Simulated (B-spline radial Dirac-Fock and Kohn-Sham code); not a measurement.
**Ac⁺: non-radiative channels of the N5 vacancy**

System: Ac⁺, [Rn] 5f1 7s1 (not the ground configuration).

Input of the calculation (task.json; shells as n, l, electrons):

```json
{"items": [{
  "Z": 89,
  "q": 1,
  "cfg": [[1, 0, 2], [2, 0, 2], [2, 1, 6], [3, 0, 2], [3, 1, 6], [3, 2, 10], [4, 0, 2], [4, 1, 6], [4, 2, 10], [4, 3, 14], [5, 0, 2], [5, 1, 6], [5, 2, 10], [5, 3, 1], [6, 0, 2], [6, 1, 6], [7, 0, 1]],
  "A": 227,
  "rrms": 5.6697,
  "do": ["binding", "quiet", "decay"],
  "holes": ["K", "L1", "L2", "L3", "M1", "M2", "M3", "M4", "M5", "N1", "N2", "N3", "N4", "N5", "N6", "N7"]
}]}
```

Launch: `python xray_run.py task.json out`

The computed values come from a radial finite-basis atomic code: independent-particle radiative and Coulomb Auger rates from relativistic LDA hole-state orbitals, with Dirac-Fock energies. Kinetic energies are configuration averages from the vacuum level; the two-hole energies are estimated from single-hole states.

| transition | kinetic energy (eV) | width (meV) | share (%) |
| --- | --- | --- | --- |
| N5-N7O1 | 26.99 | 763 | 12.1 |
| N5-N7O2 | 88.04 | 792 | 12.6 |
| N5-N6O3 | 123.5 | 103 | 1.6 |
| N5-N7O3 | 132.2 | 752 | 12.0 |
| N5-N6O5 | 223.0 | 679 | 10.8 |
| N5-N7O4 | 225.0 | 693 | 11.0 |
| N5-N7O5 | 231.7 | 1270 | 20.2 |
| N5-N7P1 | – | 139 | 2.2 |
| N5-N7P2 | 293.0 | 118 | 1.9 |
| N5-N7P3 | 300.7 | 108 | 1.7 |

A dash stands for an energy that rests on an unreliable hole state.

Coster-Kronig rates are the weakest part of this model and often come out 1.5 to 2.5 times too large. The listed channels hold 86 % of the non-radiative rate. Summed by principal shells, of 6.29 eV in all: NNO 83.3 %, NOO 9.3 %, NNP 6.3 %, NOP 0.8 %, NNQ 0.2 %.
